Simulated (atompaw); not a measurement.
# promethium (Pm) PAW (atompaw): all-electron and pseudo phase curves

- Element: Pm (Z = 61)
- Generator: atompaw 4.2.0.5
- Type: PAW
- Functional: PBE
- Relativity: scalar-relativistic
- Frozen core: [Kr] 4d10 4f4
- Valence charge: 11
- Reference configuration: 5s2 5p6 5d1 6s1 6p0 (charge +1)
- Partial waves: 5s (bound): rc 2.40 bohr; 6s (bound): rc 3.00 bohr; 5p (bound): rc 2.35 bohr; 6p (bound, empty): rc 3.00 bohr; 5d (bound): rc 0.85 bohr; 5d channel at 2.35 Ry: rc 0.85 bohr
- Local potential: vpsmatchnc scheme with l = 3 at 0.5 Ry, radius 2.70 bohr
- Core correction: smooth core density matched at 2.70 bohr
- Augmentation charge: sinc compensation charge, radius 2.25 bohr; PAW radius 3.00 bohr; waves and projectors: custom rrkj gramschmidtortho

The phase is arctan(r·u′/u) with u = r·R(r), unwrapped; energies in Ry, scanned from -6 to 5 Ry. A pole is an energy at which the radial function vanishes at the test radius. The pseudo phase is shifted by a multiple of π to meet the all-electron one at the reference energy, and phase errors are pseudo minus all-electron; the curves can meet again beyond the range given. Levels narrower than the energy grid can be missing from the lists of poles.

```tsv
channel	radius (bohr)	reference energy (Ry)	poles, all-electron	poles, pseudo	unbroken range about the reference energy with phases within 0.05 rad	phase error 1 Ry above the reference energy (rad)
s	3.02	-0.65	-3.72, 1.93	-3.72, 1.40	below 1.1	-0.034
p	3.02	-0.41	-2.16, 3.16	-2.17, -0.23, 3.65	below -0.3	-2.652
d	3.02	-0.63	0.04	0.04	the whole range	+0.000
```

Note: ghost states, extra bound levels that the all-electron valence spectrum of the same l lacks: d at -110.1 eV, s at -95.7 eV, p at -3.3 eV. A true bound ghost makes a file unfit for plane-wave use.

Phases in the p channel:

```json
{"E (Ry)": "-6.00", "all-electron": "1.419", "pseudo": "1.413"}
{"E (Ry)": "-5.76", "all-electron": "1.415", "pseudo": "1.409"}
{"E (Ry)": "-5.52", "all-electron": "1.410", "pseudo": "1.404"}
{"E (Ry)": "-5.28", "all-electron": "1.405", "pseudo": "1.398"}
{"E (Ry)": "-5.04", "all-electron": "1.399", "pseudo": "1.392"}
{"E (Ry)": "-4.80", "all-electron": "1.393", "pseudo": "1.386"}
{"E (Ry)": "-4.56", "all-electron": "1.386", "pseudo": "1.378"}
{"E (Ry)": "-4.32", "all-electron": "1.378", "pseudo": "1.369"}
{"E (Ry)": "-4.08", "all-electron": "1.368", "pseudo": "1.359"}
{"E (Ry)": "-3.84", "all-electron": "1.356", "pseudo": "1.347"}
{"E (Ry)": "-3.60", "all-electron": "1.341", "pseudo": "1.331"}
{"E (Ry)": "-3.36", "all-electron": "1.321", "pseudo": "1.309"}
{"E (Ry)": "-3.12", "all-electron": "1.291", "pseudo": "1.277"}
{"E (Ry)": "-2.88", "all-electron": "1.235", "pseudo": "1.219"}
{"E (Ry)": "-2.64", "all-electron": "1.077", "pseudo": "1.053"}
{"E (Ry)": "-2.40", "all-electron": "-0.636", "pseudo": "-0.654"}
{"E (Ry)": "-2.16", "all-electron": "-1.574", "pseudo": "-1.578"}
{"E (Ry)": "-1.92", "all-electron": "-1.696", "pseudo": "-1.703"}
{"E (Ry)": "-1.68", "all-electron": "-1.753", "pseudo": "-1.762"}
{"E (Ry)": "-1.44", "all-electron": "-1.795", "pseudo": "-1.805"}
{"E (Ry)": "-1.20", "all-electron": "-1.835", "pseudo": "-1.845"}
{"E (Ry)": "-0.96", "all-electron": "-1.880", "pseudo": "-1.889"}
{"E (Ry)": "-0.72", "all-electron": "-1.935", "pseudo": "-1.941"}
{"E (Ry)": "-0.48", "all-electron": "-2.009", "pseudo": "-2.010"}
{"E (Ry)": "-0.24", "all-electron": "-2.120", "pseudo": "-4.447"}
{"E (Ry)": "0.00", "all-electron": "-2.304", "pseudo": "-5.356"}
{"E (Ry)": "0.24", "all-electron": "-2.639", "pseudo": "-5.573"}
{"E (Ry)": "0.48", "all-electron": "-3.207", "pseudo": "-5.927"}
{"E (Ry)": "0.72", "all-electron": "-3.788", "pseudo": "-6.434"}
{"E (Ry)": "0.96", "all-electron": "-4.138", "pseudo": "-6.909"}
{"E (Ry)": "1.20", "all-electron": "-4.329", "pseudo": "-7.220"}
{"E (Ry)": "1.44", "all-electron": "-4.442", "pseudo": "-7.406"}
{"E (Ry)": "1.68", "all-electron": "-4.516", "pseudo": "-7.525"}
{"E (Ry)": "1.92", "all-electron": "-4.569", "pseudo": "-7.605"}
{"E (Ry)": "2.16", "all-electron": "-4.609", "pseudo": "-7.664"}
{"E (Ry)": "2.40", "all-electron": "-4.641", "pseudo": "-7.709"}
{"E (Ry)": "2.64", "all-electron": "-4.667", "pseudo": "-7.745"}
{"E (Ry)": "2.88", "all-electron": "-4.689", "pseudo": "-7.775"}
{"E (Ry)": "3.12", "all-electron": "-4.709", "pseudo": "-7.802"}
{"E (Ry)": "3.36", "all-electron": "-4.728", "pseudo": "-7.826"}
{"E (Ry)": "3.60", "all-electron": "-4.745", "pseudo": "-7.849"}
{"E (Ry)": "3.84", "all-electron": "-4.762", "pseudo": "-7.872"}
{"E (Ry)": "4.08", "all-electron": "-4.779", "pseudo": "-7.896"}
{"E (Ry)": "4.32", "all-electron": "-4.797", "pseudo": "-7.922"}
{"E (Ry)": "4.56", "all-electron": "-4.816", "pseudo": "-7.953"}
{"E (Ry)": "4.80", "all-electron": "-4.838", "pseudo": "-7.991"}
```

Cost: the atompaw run behind this took 4.2 s on one thread (processor not recorded).
